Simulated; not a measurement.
**Cost against result**

Saddle point of CH5NOSi, singlet (CH₅NOSi ([NH2][C]([O])[SiH3]) → CH₅NOSi ([NH][C]([OH])[SiH3]); bonds formed: H1–O5; bonds broken: H1–N2), PBE0-D4/def2-TZVP structure:

```csv
atom,x (Å),y (Å),z (Å)
H1,-0.9196,0.5132,-1.9141
N2,-0.2183,-0.5402,-1.5317
C3,-0.2925,0.2347,-0.4889
Si4,0.4081,0.0255,1.2619
O5,-0.9713,1.2703,-0.8333
H6,0.2536,-1.4323,-1.5714
H7,1.3451,1.1440,1.5162
H8,-0.7238,0.0591,2.2163
H9,1.1186,-1.2743,1.3451
```

Barriers are electronic and count from the start structure reached by relaxing down the imaginary mode.

Basis: as named in each row; cores frozen in the correlated methods. B3LYP uses VWN-RPA correlation. Extrapolation: Hartree–Fock as exp(−7.88 √X), correlation as X^−2.97.

Times are rough, for one single point on 4 threads of a shared host (Arm Neoverse V2).

The estimate by CCSD(T) at an estimated basis limit (MP2 extrapolated from triple and quadruple zeta, plus CCSD(T) − MP2 in triple zeta) is 180.7 kJ/mol.

```tsv
method	basis	time (s)	barrier (kJ/mol)	method less estimate
HF	STO-3G	under 1	255.2	74.5
PBE-D4	STO-3G	under 1	111.3	-69.4
SPW92	def2-SVP	under 1	144.0	-36.7
B3LYP-D4	6-31G	under 1	211.4	30.6
PBE-D4	def2-SVP	under 1	160.0	-20.7
PBE0-D4	def2-SVP	under 1	178.8	-1.9
SPW92	def2-TZVPP	under 1	149.3	-31.4
PBE-D4	def2-TZVPP	1	165.3	-15.4
BLYP-D4	def2-TZVPP	1	175.3	-5.5
B3LYP-D4	def2-TZVPP	1	187.4	6.6
PBE0-D4	def2-TZVPP	2	181.5	0.8
BHLYP-D4	def2-TZVPP	2	207.0	26.2
CAM-B3LYP-D4	def2-TZVPP	2	188.5	7.8
CCSD(T)	def2-SVP	2	184.3	3.5
wB97M-V	def2-SVP	2	179.8	-0.9
r2SCAN-D4	def2-TZVPP	2	177.4	-3.4
r2SCAN0-D4	def2-TZVPP	2	188.5	7.8
RPA on PBE	def2-TZVPP	3	176.5	-4.3
B2PLYP	def2-TZVPP	3	183.6	2.8
PBE-QIDH	def2-TZVPP	3	185.3	4.5
wB97X-V	def2-TZVPP	4	188.3	7.6
B97M-V	def2-TZVPP	4	190.5	9.7
wB97M-V	def2-TZVPP	4	184.3	3.5
MP2	def2-QZVPP	11	174.6	-6.2
CCSD(T)	def2-TZVPP	37	181.7	1.0
```

All methods are single points on the PBE0-D4 structures.

The T1 diagnostic stays at or below 0.020.

Labels in which every atom is bracketed show which atoms are joined, not bond orders.
